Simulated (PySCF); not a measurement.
**Broadened absorption spectrum of C9H13NSe**

Compound: C₉H₁₃NSe.
InChI=1S/C9H13NSe/c1-10(2)8-4-6-9(11-3)7-5-8/h4-7H,1-3H3

The calculation used TDDFT PBE0/def2-SVPD, vertical, gas phase, core orbitals frozen in the response in PySCF. Geometry: PBE0-D3(BJ)/def2-SVP, one conformer, isolated molecule. Relativistic effects, spin–orbit coupling among them, are left out although an element past zinc is present.

Broadening: Gaussians 0.3 eV wide at half height, area fixed by f = 4.319×10⁻⁹ ∫ε dν̃. The width is an assumption, not a result. The curve ends short of the highest state used, and states not computed would add to its high-energy end.

```csv
E (eV),ε (L mol⁻¹ cm⁻¹)
3.58,5
3.66,36
3.73,153
3.81,561
3.89,1408
3.96,2386
4.04,3541
4.11,4915
4.19,7533
4.26,9950
4.34,10414
4.42,7726
4.49,5050
4.57,5334
4.64,10547
4.72,21030
4.79,28697
4.87,28427
4.95,19162
5.02,10242
5.10,4479
5.17,2994
5.25,2838
5.33,3056
```

**Question.** Locate the maxima and give the states behind the curve.

**Answer.** 288 nm (4.31 eV), ε about 11000, made up of S2 (98%); 257 nm (4.83 eV), ε about 30000, made up of S3 (36%) and S4 (64%) (ε in L mol⁻¹ cm⁻¹; maxima over ε = 5, shares over 10%). At its high-energy end, 5.33 eV, the curve is still rising (ε about 3100, from S6, S7 and S8). The states used: S1 4.03 eV (f 0.029); S2 4.32 eV (f 0.116); S3 4.82 eV (f 0.121); S4 4.83 eV (f 0.213); S5 5.18 eV (f 0.0029); S6 5.23 eV (f 0.020); S7 5.28 eV (f 0.0039); S8 5.55 eV (f 0.059); S9 5.63 eV (f 0.0027); S10 5.93 eV (f 0.0004).

**Question.** What would ε be at 4.83 eV, the highest of these maxima, with half the width (0.15 eV)?

**Answer.** About 59700 L mol⁻¹ cm⁻¹ against 30000, a factor of about 1.99; a lone state at its own centre would give exactly 2.

**Question.** Coming from long wavelengths, where does ε first pass 100 L mol⁻¹ cm⁻¹?

**Answer.** At about 334 nm (3.71 eV), 0.32 eV below S1.

**Question.** Does any computed singlet lie in the visible range?

**Answer.** No computed singlet lies in the visible range (380 to 750 nm); the lowest, at 307 nm, stands 0.77 eV above its violet end (3.26 eV).

Timing: the TDDFT PBE0/def2-SVPD run behind this (24 atoms in its input) took 64 s of wall time on 2 threads of AMD EPYC 9R45, with a peak memory of 2.2 GiB. The host was shared with other jobs.
